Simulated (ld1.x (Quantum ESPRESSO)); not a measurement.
**Building the TM potential for Pu (Z = 94) (PBEsol, scalar-relativistic).**

* Element: Pu
* Generator: ld1.x (Quantum ESPRESSO) 7.5
* Type: norm-conserving Troullier–Martins (Kleinman–Bylander form)
* Functional: PBEsol
* Relativity: scalar-relativistic
* Frozen core: [Xe] 4f14 5d10
* Valence charge: 16
* Reference configuration: 5f6 6s2 6p6 6d0 7s1 7p0 (charge +1)
* Partial waves: 6s (bound): rc 2.30 bohr; 6p (bound): rc 2.70 bohr; 5f (bound): rc 1.30 bohr; 6d (bound, empty): rc 2.85 bohr
* Local potential: the d channel
* Core correction: none

Occupied shells without a wave of their own: 7s. They enter only through the test configuration that unscreens the potential.

Calculated quality:

```
Cutoffs needed      : 140 Ry and 160 Ry (the cutoffs (Ry, on a coarse ladder) from which the occupation-weighted sum of valence levels, in a spherical-Bessel basis at the reference potential, stays within 10 and 1 mRy of its value at 400 Ry)
Ghost test          : no extra level below or beside the all-electron valence levels (s, p, f, d tested) (spherical-Bessel basis up to 400 Ry, 20 bohr box)
Configuration tests : 1 of 7 tests not solved or not reliable; not counted: 5f6 6s2 6p6 6d0 7s2 7p0 (solver errors, printed error -1946 eV)
```

The potential misses its own reference levels by up to 1.2 eV, so it is not fit for use.

Generation and tests took about 6.8 s on one core of a shared server CPU.
